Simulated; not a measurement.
The numbers below are computed, except where a source is named.
All-electron atom: the strontium ion Sr2+ in [Ar] 3d9 4s2 4p6 4d1 (not the ground configuration).

Code: a radial shooting solver on a logarithmic mesh with Libxc functionals. Model: Dirac Kohn-Sham, PBE, spin-unpolarised, spherical densities, finite nucleus; open shells fill j = l - 1/2 first; Fermi nuclear charge, rms radius 4.224 fm.

Energy parts (hartree):
| part | energy |
|---|---|
| total | -3174.13151 |
| kinetic | 3270.01158 |
| electron-nucleus | -7621.14184 |
| Hartree | 1280.76395 |
| exchange-correlation | -103.76520 |

Orbitals (lengths in bohr, moments of r in powers of bohr):
[
 {"orbital": "1s1/2", "occ.": "2", "eigenvalue (hartree)": "-586.8324", "<r^2>": "0.002067", "<r>": "0.03916", "small-component weight": "1.91e-02"},
 {"orbital": "2s1/2", "occ.": "2", "eigenvalue (hartree)": "-80.70910", "<r^2>": "0.03500", "<r>": "0.1722", "small-component weight": "3.84e-03"},
 {"orbital": "2p1/2", "occ.": "2", "eigenvalue (hartree)": "-73.57696", "<r^2>": "0.02669", "<r>": "0.1475", "small-component weight": "3.83e-03"},
 {"orbital": "2p3/2", "occ.": "4", "eigenvalue (hartree)": "-71.06347", "<r^2>": "0.02809", "<r>": "0.1516", "small-component weight": "3.73e-03"},
 {"orbital": "3s1/2", "occ.": "2", "eigenvalue (hartree)": "-13.48262", "<r^2>": "0.2730", "<r>": "0.4878", "small-component weight": "9.87e-04"},
 {"orbital": "3p1/2", "occ.": "2", "eigenvalue (hartree)": "-10.89354", "<r^2>": "0.2755", "<r>": "0.4859", "small-component weight": "9.36e-04"},
 {"orbital": "3p3/2", "occ.": "4", "eigenvalue (hartree)": "-10.49853", "<r^2>": "0.2868", "<r>": "0.4959", "small-component weight": "9.08e-04"},
 {"orbital": "3d3/2", "occ.": "4", "eigenvalue (hartree)": "-5.97109", "<r^2>": "0.2840", "<r>": "0.4841", "small-component weight": "7.97e-04"},
 {"orbital": "3d5/2", "occ.": "5", "eigenvalue (hartree)": "-5.90078", "<r^2>": "0.2879", "<r>": "0.4875", "small-component weight": "7.89e-04"},
 {"orbital": "4s1/2", "occ.": "2", "eigenvalue (hartree)": "-2.22068", "<r^2>": "1.924", "<r>": "1.303", "small-component weight": "2.02e-04"},
 {"orbital": "4p1/2", "occ.": "2", "eigenvalue (hartree)": "-1.54571", "<r^2>": "2.416", "<r>": "1.452", "small-component weight": "1.64e-04"},
 {"orbital": "4p3/2", "occ.": "4", "eigenvalue (hartree)": "-1.49609", "<r^2>": "2.513", "<r>": "1.481", "small-component weight": "1.58e-04"},
 {"orbital": "4d3/2", "occ.": "1", "eigenvalue (hartree)": "-0.57415", "<r^2>": "5.697", "<r>": "2.189", "small-component weight": "7.63e-05"},
 {"orbital": "4d5/2", "occ.": "0", "eigenvalue (hartree)": "-0.57004", "<r^2>": "5.770", "<r>": "2.203", "small-component weight": "7.54e-05"}
]

The highest occupied level is 4d3/2 at -15.623 eV. The density falls to 0.001 e/bohr^3 at r = 3.57 bohr.

The run behind this took 0.14 s (wall time) on one thread (processor not recorded).
